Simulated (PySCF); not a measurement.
Compound: C5H8F3NO.
Z-matrix (Å and degrees, PBE0-D3(BJ)/def2-SVP geometry), rows numbered from 1:
```
C 
C   1  1.5193
N   2  1.4449  1  113.01
C   3  1.3578  2  122.32  1  -109.01
O   4  1.2124  3  123.98  2    -2.58
C   4  1.5223  3  114.39  2   178.89
C   6  1.5106  4  112.59  3  -128.72
F   7  1.3258  6  112.91  4   -66.57
F   7  1.3381  6  111.02  4    54.89
F   7  1.3407  6  109.94  4   173.35
H   1  1.1001  2  110.76  3    59.99
H   1  1.1004  2  110.53  3   179.89
H   1  1.1020  2  111.57  3   -60.45
H   2  1.1034  1  110.53  3   122.81
H   2  1.0992  1  110.61  3  -118.40
H   3  1.0112  2  118.55  1    64.56
H   6  1.0990  4  112.74  3    -7.35
H   6  1.0998  4  108.50  3   112.32
```

Method: PBE0-D3(BJ)/def2-SVP geometry optimisation, gas phase in PySCF 2.14.0.

Take the most abundant isotopes and a rigid rotor. The values belong to one conformer with, in the numbering `[CH3:1][CH2:2][NH:3][C:4](=[O:5])[CH2:6][C:7]([F:8])([F:9])[F:10]`, C1–C2–N3–C4 -109°, C2–N3–C4–O5 -3°, N3–C4–C6–C7 -129°.

Problem. What are A, B and C (GHz)?

Solution. Ia = 180.58, Ib = 776.95, Ic = 809.67 u·Å²; 505379 MHz·u·Å²/I gives 2799, 650.5 and 624.2 MHz, that is A = 2.7987, B = 0.6505, C = 0.6242 GHz.

Problem. Classify the top.

Solution. A near-prolate asymmetric top; Ray's κ = -0.976.

Problem. Is it planar, by Δ = Ic − Ia − Ib?

Solution. Not planar: Δ = Ic − Ia − Ib = -147.85 u·Å². For a rigid frame Δ = −2 Σ m c², so Σ m c² = 73.93 u·Å² lies off the ab plane: 11.99 from hydrogen and 61.94 from heavier atoms. The atom farthest from that plane is 1.64 Å away.

Problem. Give the coordinates in the principal-axis frame, origin at the centre of mass.

Solution. The sense of each axis is arbitrary; atoms in the order of the calculation.
```
atom  mass (u)   a (Å)   b (Å)   c (Å)
  C1    12.000   3.625   0.973   0.629
  C2    12.000   3.109  -0.159  -0.243
  N3    14.003   1.789   0.093  -0.774
  C4    12.000   0.692  -0.582  -0.343
  O5    15.995   0.725  -1.474   0.478
  C6    12.000  -0.610  -0.154  -1.004
  C7    12.000  -1.693   0.166  -0.001
  F8    18.998  -2.096  -0.898   0.679
  F9    18.998  -1.277   1.085   0.878
 F10    18.998  -2.763   0.673  -0.629
 H11     1.008   2.959   1.136   1.490
 H12     1.008   4.630   0.738   1.012
 H13     1.008   3.695   1.918   0.067
 H14     1.008   3.805  -0.353  -1.077
 H15     1.008   3.026  -1.088   0.337
 H16     1.008   1.665   0.863  -1.417
 H17     1.008  -0.490   0.732  -1.645
 H18     1.008  -0.972  -0.982  -1.632
```

Problem. List the rotational levels J(Ka,Kc) to J = 3 (MHz).

Solution. Above 0(0,0):
J = 1: 1(0,1) 1275, 1(1,1) 3423, 1(1,0) 3449
J = 2: 2(0,2) 3824, 2(1,2) 5946, 2(1,1) 6025, 2(2,1) 12469, 2(2,0) 12470
J = 3: 3(0,3) 7647, 3(1,3) 9730, 3(1,2) 9888, 3(2,2) 16293, 3(2,1) 16294, 3(3,1) 27100, 3(3,0) 27100

Problem. Which types of transition are allowed, and where do some lines up to J = 3 fall?

Solution. The dipole components are |μa| = 2.68 D, |μb| = 2.17 D, |μc| = 3.25 D. Intensities carry the squares of the components, which stand as 0.68 : 0.45 : 1.00 (a : b : c). Some lines, for components of 0.1 D or more:

```csv
type,branch,"J(Ka,Kc)",MHz,lower level (cm⁻¹)
b,Q,"1(1,0) ← 1(0,1)",2174,0.043
a,R,"2(1,2) ← 1(1,1)",2523,0.114
a,R,"2(0,2) ← 1(0,1)",2549,0.043
a,R,"3(2,1) ← 2(2,0)",3825,0.416
b,R,"2(1,2) ← 1(0,1)",4671,0.043
c,R,"3(1,2) ← 2(0,2)",6064,0.128
c,Q,"3(2,2) ← 3(1,2)",6405,0.330
b,R,"2(2,0) ← 1(1,1)",9047,0.114
b,R,"3(2,2) ← 2(1,1)",10269,0.201
c,R,"3(2,1) ← 2(1,1)",10270,0.201
c,R,"3(2,2) ← 2(1,2)",10347,0.198
b,R,"3(2,1) ← 2(1,2)",10349,0.198
b,Q,"3(3,0) ← 3(2,1)",10806,0.544
b,Q,"3(3,1) ← 3(2,2)",10807,0.543
b,R,"3(3,1) ← 2(2,0)",14631,0.416
c,R,"3(3,0) ← 2(2,0)",14631,0.416
```

Whether it is a minimum is left open (no frequencies). No vibrational averaging or centrifugal distortion is included, and the geometry carries the error of its method. A rigid rotor knows nothing of internal rotation, which can split or shift real lines. Quadrupole hyperfine structure (14N) is left out.

Time and hardware: the PBE0-D3(BJ)/def2-SVP geometry optimisation behind this (18 atoms in its input) took 24 min (wall time) on one thread of Intel Xeon at 2.5 GHz, with a peak memory of 0.74 GiB. The host was shared with other jobs, which can slow a run.
